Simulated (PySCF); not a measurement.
The PySCF input for the 2-pyridyl radical, with the C–H bond next to nitrogen stretched to 1.3 times its length:
```python
from pyscf import gto, scf

mol = gto.Mole()
mol.atom = '''
    N    -0.00964627    0.06176618    1.39312429
    C     0.01052145    0.05563648   -1.32151880
    C     0.00843127    1.16003225    0.73652206
    C    -0.01902078   -1.10785450    0.76767008
    C    -0.00911288   -1.14219824   -0.61640106
    C     0.01996666    1.26655828   -0.63906399
    H     0.01851369    0.04961327   -2.40308632
    H    -0.03886223   -2.26812097    1.56103610
    H    -0.01659046   -2.08816683   -1.13625412
    H     0.03516978    2.21351181   -1.15373102
'''
mol.basis = 'sto-3g'
mol.spin = 1
mol.verbose = 4
mol.build()

mf = scf.UHF(mol)
mf.kernel()
mf.analyze()
```

### Question
What total energy does HF/STO-3G (PySCF) give?

### Answer
-242.9258 Eh

### Question
What dipole moment does HF/STO-3G give?

### Answer
2.07 D

### Question
Give the <S^2> at the level HF/STO-3G.

### Answer
0.803

### Question
What is the computed HOMO energy (HF/STO-3G)?

### Answer
-7.89 eV

### Question
What nuclear repulsion energy does HF/STO-3G give?

### Answer
197.5811 Eh

These values belong to the state on which the SCF converged, which isn't shown to be the lowest.
